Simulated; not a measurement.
Stepwise reaction of `BN=C` with hydrogen fluoride, as a gas-phase model of exchange steps in deposition or etching. ΔE in kJ/mol; ΔG adds harmonic PBE0-D4 terms to CCSD(T)/CBS, at 1 bar.

Gas-phase electronic energies from the program, PBE0-D4/def2-TZVP geometries. CCSD(T)/CBS is the MP2 limit (def2-TZVPP, def2-QZVPP) plus CCSD(T) − MP2 in def2-TZVPP, frozen cores. This one scheme is used for every species. Functionals use def2-TZVPP. B3LYP here is the variant with VWN-RPA as its local correlation; programs differ in this. One conformer a species, not always the lowest.

| step | reaction | PBE-D4 | B3LYP-D4 | ωB97M-V | CCSD(T)/CBS | ΔG(600 K) |
| --- | --- | --- | --- | --- | --- | --- |
| 2 | `C=NBF` + H–F → `C=NB(F)F` + H₂ | -107.8 | -114.4 | -116.8 | -110.7 | -104.8 |

(1) Give the row of step 1, `BN=C` + H–F → `C=NBF` + H₂. (Estimate.)

(2) By hand: ΔE of the 2 steps together at CCSD(T)/CBS.

## Answers

(1) Computed: 
| step | reaction | PBE-D4 | B3LYP-D4 | ωB97M-V | CCSD(T)/CBS | ΔG(600 K) |
| --- | --- | --- | --- | --- | --- | --- |
| 1 | `BN=C` + H–F → `C=NBF` + H₂ | -89.3 | -97.2 | -98.5 | -91.2 | -99.6 |

(2) (-91.2) + (-110.7) = -201.9 kJ/mol, or -101.0 kJ/mol a step.

In ΔE each step is lower than the one before. All are downhill at CCSD(T)/CBS. ΔG lies between -104.8 and -99.6 kJ/mol a step. PBE-D4 differs from CCSD(T)/CBS by 1.9 to 2.9 kJ/mol a step. Isolated molecules leave out the surface, adducts and barriers. Largest T1 diagnostic: 0.016.

Wall-clock times of runs on species here (2 to 7 atoms): CCSD(T)/def2-QZVPP single point (2 runs), 0.15 to 0.75 s each; B3LYP-D4/def2-TZVPP single point (5 runs), 0.1 to 2.7 s each; PBE0-D4/def2-TZVP relaxation (5 runs), 0.15 to 33 s each; PBE0-D4/def2-TZVP vibrational analysis (5 runs), 0.15 to 74 s each. They ran on 2 threads of Arm Neoverse V1 or Arm Neoverse V2 (where recorded). Some hosts were shared, so the times are rough. The program was a development build.
